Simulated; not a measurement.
The numbers below are computed, except where a source is named.
The lead ion Pb20+, configuration [Kr] 4d10 4f13.75 5s2 5p0.25 (fractional occupations, a model configuration). Code: a radial shooting solver on a logarithmic mesh with Libxc functionals. Model: scalar-relativistic Kohn-Sham, exchange-only LDA, spin-unpolarised, spherical densities, finite nucleus; Fermi nuclear charge, rms radius 5.5012 fm.

Local quantities along the radius. ELF = 1/(1 + alpha^2) is the electron localisation function; alpha = (tau - tau_W)/tau_unif compares the Pauli kinetic energy density with that of the uniform gas; -r V(r) is the screened charge that the Kohn-Sham potential presents (atomic units); 4 pi r^2 rho is in e/bohr. tau is taken from the large components.

r (bohr)	ELF	alpha	-r V(r)	4 pi r^2 rho
0.001351	0.999	0.02465	81.30	18.89
0.001773	0.999	0.02790	81.07	27.25
0.002309	0.999	0.03268	80.79	38.07
0.003006	0.998	0.04013	80.42	51.77
0.003914	0.997	0.05220	79.95	67.98
0.005097	0.995	0.07296	79.34	85.36
0.006637	0.988	0.1113	78.58	101.2
0.008642	0.966	0.1878	77.62	112.0
0.01134	0.886	0.3581	76.38	114.3
0.01477	0.667	0.7063	74.90	108.5
0.01923	0.399	1.227	73.09	101.7
0.02504	0.343	1.385	70.90	105.5
0.03261	0.522	0.9568	68.28	125.8
0.04246	0.717	0.6285	65.18	149.8
0.05529	0.713	0.6351	61.59	152.5
0.07258	0.465	1.073	57.38	130.4
0.0945	0.361	1.331	52.83	121.8
0.1231	0.607	0.8044	47.89	140.5
0.1602	0.702	0.6519	42.74	136.7
0.2086	0.405	1.212	37.58	96.21
0.2717	0.355	1.348	32.58	83.16
0.3538	0.674	0.6955	28.04	95.24
0.4643	0.681	0.6843	24.42	72.90
0.6046	0.445	1.117	22.28	34.39
0.7873	0.251	1.725	21.20	12.05
1.025	0.183	2.116	20.67	3.068
1.335	0.061	3.919	20.34	0.3751
1.738	0.003	19.69	20.12	0.01445
2.263	0.000	369.3	20.03	0.0001220

On this mesh the ELF has minima near r = 0.022, 0.095, 0.24 bohr, which separate the shells, and maxima near 0.049 (0.74), 0.16 (0.70), 0.41 (0.72).

Run time: the calculation behind this took 0.16 s of wall time on one thread (processor not recorded).
